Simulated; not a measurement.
Results of a calculation; reference values are marked as such.
Species: Hf IV. Configuration: [Kr] 4d10 4f14 5p6 5d3 (not the ground configuration).

Level of theory: scalar-relativistic Kohn-Sham, PBE, spin-polarised, spherical densities, finite nucleus; open shells are filled with parallel spins first (spin-orbit coupling, left out, can overturn this in heavy ions); Fermi nuclear charge, rms radius 5.347 fm (a radial shooting solver on a logarithmic mesh with Libxc functionals).

Energy parts (hartree):
part                       energy
total                 -15069.5630
kinetic                16505.3178
electron-nucleus      -37083.0115
Hartree                 5814.5565
exchange-correlation    -306.4258

Orbitals (lengths in bohr, moments of r in powers of bohr):
\begin{tabular}{lrrr}
orbital & occ. & eigenvalue (hartree) & <r> \\ \hline
1s down & 1 & -2399.848 & 0.01899 \\
1s up & 1 & -2399.848 & 0.01899 \\
2s up & 1 & -411.5503 & 0.08038 \\
2s down & 1 & -411.5447 & 0.08038 \\
2p up & 3 & -361.6102 & 0.07172 \\
2p down & 3 & -361.6059 & 0.07172 \\
3s up & 1 & -94.78461 & 0.2087 \\
3s down & 1 & -94.78360 & 0.2087 \\
3p up & 3 & -79.85827 & 0.2085 \\
3p down & 3 & -79.85700 & 0.2085 \\
3d up & 5 & -62.17229 & 0.1890 \\
3d down & 5 & -62.16903 & 0.1890 \\
4s up & 1 & -20.15878 & 0.4684 \\
4s down & 1 & -20.15458 & 0.4684 \\
4p up & 3 & -15.26248 & 0.4977 \\
4p down & 3 & -15.25861 & 0.4977 \\
4d up & 5 & -8.92663 & 0.5351 \\
4d down & 5 & -8.92178 & 0.5348 \\
5s up & 0 & -3.72976 & 1.118 \\
5s down & 0 & -3.67335 & 1.110 \\
5p up & 3 & -2.53504 & 1.296 \\
5p down & 3 & -2.46048 & 1.286 \\
4f up & 7 & -1.93522 & 0.6629 \\
4f down & 7 & -1.92117 & 0.6562 \\
5d up & 3 & -1.16049 & 1.808 \\
5d down & 0 & -1.06894 & 1.817 \\
6p up & 0 & -0.76674 & 3.196 \\
\end{tabular}

The highest occupied level is 5d up at -31.579 eV. The configuration is held as typed, so some empty levels lie below it. Spin moment in Bohr magnetons: 3. The electron density at the nucleus is 1.281e+06 e/bohr^3 (large components only). The density falls to 0.001 e/bohr^3 at r = 3.48 bohr.

Cost: the run behind this took 0.21 s of wall time on one thread (processor not recorded).
